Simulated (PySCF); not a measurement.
Precursor series Hf NH2-N(CH3)2. Isolated molecules, 0 K electronic values unless said otherwise. One relaxed conformer stands for each flexible species; it need not be the lowest.

The charge on the central atom (Mulliken) from two functionals at the same geometries (PBE-D3(BJ)/def2-SVP), both in PySCF: PBE-D3(BJ)/def2-TZVP and B3LYP-D3(BJ)/def2-TZVP. B3LYP has the VWN-RPA correlation part, as in Gaussian. 

```tsv
species	PBE-D3(BJ)/def2-TZVP (e)
0 of 4 NH2 replaced by N(CH3)2 ([Hf(NH2)4])	1.21
2 of 4 NH2 replaced by N(CH3)2	1.01
3 of 4 NH2 replaced by N(CH3)2 ([Hf(NH2)(N(CH3)2)3])	0.88
4 of 4 NH2 replaced by N(CH3)2 ([Hf(N(CH3)2)4])	0.71
```

What does B3LYP-D3(BJ)/def2-TZVP give for each?


- 0 of 4 NH2 replaced by N(CH3)2 ([Hf(NH2)4]): 1.40
- 2 of 4 NH2 replaced by N(CH3)2: 1.25
- 3 of 4 NH2 replaced by N(CH3)2 ([Hf(NH2)(N(CH3)2)3]): 1.15
- 4 of 4 NH2 replaced by N(CH3)2 ([Hf(N(CH3)2)4]): 1.02
Over these rows, drawn at random from the members with no instability flagged (it was tested for open shells, ions and some series alone), PBE minus B3LYP-D3(BJ): mean -0.25 e, from -0.30 e to -0.20 e.
